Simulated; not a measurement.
`C[SiH2][AlH][CH2]Cl` → `[SiH3][AlH][CH2]CCl`  (isomerisation)

Isolated molecules relaxed with PBE0-D4/def2-TZVP; ΔE leaves out vibrations. CBS: MP2 limit from def2 TZ/QZ plus the TZ coupled-cluster correction, frozen cores. Functionals use def2-TZVPP. Each species was taken in one conformer, which may not be the lowest. Close contacts that the SMILES don't draw, and that count in the energies: Cl···Al 2.46 Å in `C[SiH2][AlH][CH2]Cl`.

`C[SiH2][AlH][CH2]Cl`:

```xyz
13

C    -1.987   -0.227   -0.177
Si   -0.874    1.289   -0.035
Al    1.485    0.668    0.171
C     1.937   -1.202   -0.249
Cl    1.555   -1.366    1.555
H    -1.737   -0.808   -1.068
H    -1.866   -0.877    0.692
H    -3.038    0.062   -0.245
H    -1.312    2.110    1.134
H    -1.080    2.154   -1.237
H     2.700    1.601    0.583
H     2.967   -1.533   -0.365
H     1.249   -1.871   -0.759
```

`[SiH3][AlH][CH2]CCl`:

Z-matrix (Å, degrees):
```
Si
Al 1 2.460
H 1 1.489 2 114.1
H 1 1.493 2 110.4 3 121.3
H 1 1.493 2 110.4 3 -121.3
C 2 1.970 1 119.5 3 179.8
H 2 1.589 1 122.7 3 -0.2
C 6 1.503 2 115.3 1 0.4
H 6 1.097 2 107.5 1 124.1
H 6 1.097 2 107.4 1 -123.1
Cl 8 1.803 6 112.9 2 -179.9
H 8 1.090 6 112.4 2 61.3
H 8 1.090 6 112.4 2 -61.0
```

```tsv
species	r2SCAN energy (Eh)
`C[SiH2][AlH][CH2]Cl`	-1073.07376
`[SiH3][AlH][CH2]CCl`	-1073.05394
```

Question: Work out ΔE.

Answer: ΔE = (-1073.05394) − (-1073.07376) = 0.01982 Eh = +52.0 kJ/mol. CCSD(T)/CBS gives +47.3 kJ/mol.

Largest T1 diagnostic among the species: 0.011.

In def2-TZVPP, CCSD(T) changes the Hartree–Fock value by +10.0 kJ/mol (the triples alone add +2.4 kJ/mol) and MP2 changes it by +12.2 kJ/mol. The D4 term adds +3.1 kJ/mol with B3LYP and +1.7 kJ/mol with PBE0; it sums over pairs of atoms, weighted by their polarisabilities, and B3LYP, whose exchange is more repulsive, gets the larger term.

B3LYP here is the variant with VWN-RPA as its local correlation; programs differ in this.

Wall times of runs on species here (13 atoms): PBE0-D4/def2-TZVPP single point (2 runs), 4.6 to 4.9 s each; PBE0-D4/def2-TZVP relaxation (2 runs), 36 s to 2.4 min each; PBE0-D4/def2-TZVP vibrational analysis, 3.6 min; CCSD(T)/def2-TZVPP single point (2 runs), 4.3 to 4.8 min each. They ran on 4 threads of Arm Neoverse V1 or Arm Neoverse V2. The hosts were shared, and the program was a development build.
